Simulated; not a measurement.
Reactions of C₈H₁₈O, SMILES `CCCCOCCCC`.

Calculated with an electronic-structure code (gas phase, PBE0-D4/def2-TZVP geometries, no zero-point term in ΔE). CBS: MP2 limit from def2 TZ/QZ plus the TZ coupled-cluster correction, frozen cores. This one scheme is used for every species, atoms too. For atomizations the MP2-based limit and the directly extrapolated one differ by several kJ/mol either way, and by 10 to 25 for some Ge, Se and Sn compounds, so smaller differences from it don't rank the levels. Functionals use def2-TZVPP. Open shells (•) are unrestricted, without spin–orbit coupling. Spin–orbit coupling would lower the free atoms: a little for C, O. Each species was taken in one conformer, which may not be the lowest.

```csv
reaction,ωB97X-V (kJ/mol),PBE-D4 (kJ/mol)
`CCCCOCCCC` + CH₃OH → `CCCCOC` + `CCCCO`,-10,-10
`CCCCOCCCC` + H₂ → `CCC` + `CCCCOC`,-58,-57
`CCCCOCCCC` + `C=CCCCC` → `C=CCCCCCCCC` + `CCCCO`,-17,-19
`CCCCOCCCC` + `CC(C)C` → `CCCCC(C)C` + `CCCCOC`,5,4
`CCCCOCCCC` → 8 C• + 18 H• + O•,10762,10943
`CCCCOCCCC` + HCl → `CCCCCl` + `CCCCO`,-18,-22
`CCCCOCCCC` + `C=C` → `C=CCCC` + `CCCCOC`,-9,-13
`CCCCOCCCC` + `CC(C)C` → `CCCC(C)(C)C` + `CCCCOC`,0,1
`CCCCOCCCC` + H₂S → `CCCCS` + `CCCCO`,-23,-28
```

Task: Give the CCSD(T)/CBS values in the same order. (Best estimate.)

Result: The calculation gave: -9, -56, -22, 4, 10744, -20, -8, -3, -28 kJ/mol.

Largest T1 diagnostic: 0.011, for `C=C`.

Wall times of runs on species here (2 to 30 atoms): PBE0-D4/def2-TZVPP single point (17 runs), 0.05 to 15 s each on 2 to 5 threads, plus one NVIDIA H100 GPU for 6 of the runs; PBE0-D4/def2-TZVP vibrational analysis (10 runs), 0.15 s to 4.7 min each on 2 to 4 threads. They ran on various AMD EPYC, Arm Neoverse and Intel Xeon processors (where recorded). Some hosts and some GPUs were shared, so the times are rough. The program was a development build.
